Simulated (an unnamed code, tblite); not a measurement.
Removing and adding an electron: Cr(NMe3)2Cl3 (C₆H₁₈Cl₃CrN₂). The state is a quartet with charge 0. Geometry: r2SCAN-D4/def2-SVP. The unnamed code, gas phase; energy differences of separate SCF runs; the oxidised species is a triplet (the quintet lies 1.15 eV higher at PBE0-D4/def2-TZVP); the reduced species is a quintet (the triplet lies 1.15 eV higher at PBE0-D4/def2-TZVP).

```xyz
30

Cr   -0.007    0.000    0.010
N    -0.393    2.110   -0.360
C     0.833    2.861   -0.014
C    -0.729    2.335   -1.784
C    -1.516    2.607    0.465
H     0.676    3.941   -0.192
H     1.665    2.503   -0.636
H     1.068    2.694    1.046
H     0.116    2.032   -2.415
H    -1.609    1.730   -2.044
H    -0.953    3.406   -1.946
H    -2.425    2.046    0.213
H    -1.287    2.460    1.527
H    -1.672    3.683    0.259
N     0.402   -2.108    0.362
C     1.798   -2.225    0.835
C    -0.506   -2.671    1.386
C     0.232   -2.885   -0.885
H     2.034   -3.283    1.054
H     1.919   -1.627    1.750
H     2.477   -1.849    0.058
H    -0.364   -2.142    2.336
H    -1.546   -2.545    1.056
H    -0.284   -3.747    1.518
H    -0.802   -2.775   -1.237
H     0.917   -2.505   -1.653
H     0.445   -3.953   -0.688
Cl    0.101    0.404    2.246
Cl    1.530    0.000   -1.685
Cl   -2.117   -0.498   -0.580
```

The xTB rows come from tblite. HSE06 is defined as in plane-wave codes, on full-range PBE exchange. Correlated methods freeze 28 core orbitals; core or outer-core shells of Cr are correlated, in sets that lack core-valence functions. Single mean-field runs in def2-TZVP are fitted with def2-universal-jkfit.

```
                 level  −HOMO (eV)  vertical IE (eV)  −LUMO (eV)  vertical EA (eV)  HOMO–LUMO gap (eV)  IE − EA (eV)                                                                   remarks
              GFN1-xTB           –             12.56           –              7.53                   –          5.03                                                                         –
              GFN2-xTB           –             10.67           –              5.21                   –          5.46                                                                         –
      PBE-D4/def2-TZVP        4.82              7.48        4.08              1.45                0.75          6.03                                              HOMO above zero (-1 quintet)
   r2SCAN-D4/def2-TZVP        5.53              7.96        4.06              1.56                1.47          6.40  HOMO above zero (-1 quintet), spin-contaminated (⟨S²⟩ 2.15) (+1 triplet)
     PBE0-D4/def2-TZVP        7.06              8.50        3.23              1.95                3.84          6.55                                spin-contaminated (⟨S²⟩ 2.20) (+1 triplet)
    HSE06-D4/def2-TZVP        6.66              8.47        3.61              1.94                3.05          6.53                                spin-contaminated (⟨S²⟩ 2.21) (+1 triplet)
CAM-B3LYP-D4/def2-TZVP        8.51              8.82        2.11              2.08                6.40          6.74                                spin-contaminated (⟨S²⟩ 2.17) (+1 triplet)
    PBE-QIDH/def2-TZVP           –                 –           –              2.16                   –             –                                                                         –
```

Run but left out: PBE-QIDH/def2-TZVP (charge +1 triplet: ⟨S²⟩ 2.58, where a pure state has 2.00).   A HOMO above zero means that the electron is unbound at that level or that self-interaction error raises the level; the energy of removing that electron tells which. HOMO and LUMO are the levels of the spin that leaves or enters (xTB has no such levels and no spin-polarisation term). Other spin states of the ions may lie lower, which would lower the ionisation energy or raise the affinity. Raw xTB energy differences between charge states are shifted by several eV; the methods need an empirical correction for them. Sets without diffuse functions give affinities that are too small.

Time and hardware: timed runs behind this (inputs of 30 atoms), on AMD EPYC 7R13. Of these: PBE-D4/def2-TZVP single point in the unnamed code (3 runs), 3.5 to 6.5 s each on one NVIDIA H100 GPU, with 2 threads; CAM-B3LYP-D4/def2-TZVP single point in the unnamed code (3 runs), 4.5 to 8.5 s each on one NVIDIA H100 GPU, with 2 threads; PBE0-D4/def2-TZVP single point in the unnamed code (3 runs), 6.5 to 7 s each on one NVIDIA H100 GPU, with 2 threads; r2SCAN-D4/def2-TZVP single point in the unnamed code (3 runs), 4.7 to 8.6 s each on one NVIDIA H100 GPU, with 2 threads. The times give a sense of scale, and aren't a controlled comparison. The hosts and some GPUs were shared, and the unnamed code was a development build.
